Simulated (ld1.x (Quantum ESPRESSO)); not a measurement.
## Building the PAW potential for nitrogen (PBE, scalar-relativistic).

```json
{
  "Element": "nitrogen",
  "Generator": "ld1.x (Quantum ESPRESSO) 7.5",
  "Type": "PAW",
  "Functional": "PBE",
  "Relativity": "scalar-relativistic",
  "Frozen core": "[He]",
  "Valence charge": "5",
  "Reference configuration": "2s2 2p1 (charge +2)",
  "Partial waves": "2s (bound): rcut 0.85, rcutus 1.10 bohr; 2s channel at -0.75 Ry: rcut 0.85, rcutus 1.10 bohr; 2p (bound): rcut 1.45, rcutus 1.95 bohr; 2p channel at -2.45 Ry: rcut 1.45, rcutus 1.95 bohr",
  "Local potential": "all-electron potential smoothed inside 1.55 bohr (lloc = -2)",
  "Core correction": "Bessel-smoothed model core inside 0.65 bohr",
  "Augmentation charge": "GAUSS, radius 0.95 bohr"
}
```

All-electron outer shells of the reference configuration (PBE, scalar-relativistic, ld1.x):

```csv
shell,level (eV),outermost node (bohr),outermost maximum (bohr)
2s,-49.16,0.32,0.96
2p,-37.51,–,0.86
```

What the tests gave:

```
Cutoffs needed                            : 18 Ry and 35 Ry (the cutoffs (Ry, on a coarse ladder) from which the occupation-weighted sum of valence levels, in a spherical-Bessel basis at the reference potential, stays within 10 and 1 mRy of its value at 400 Ry)
Ghost test                                : no extra level below or beside the all-electron valence levels (s, p, d, f tested) (spherical-Bessel basis up to 400 Ry, 20 bohr box)
Configuration tests                       : test run stopped at test 3 of 7 (negative rho)
Lowest eigenvalue of the overlap operator : 0.63 (s channel)
```

Generation and tests took about 0.58 s on one core of a shared server CPU.
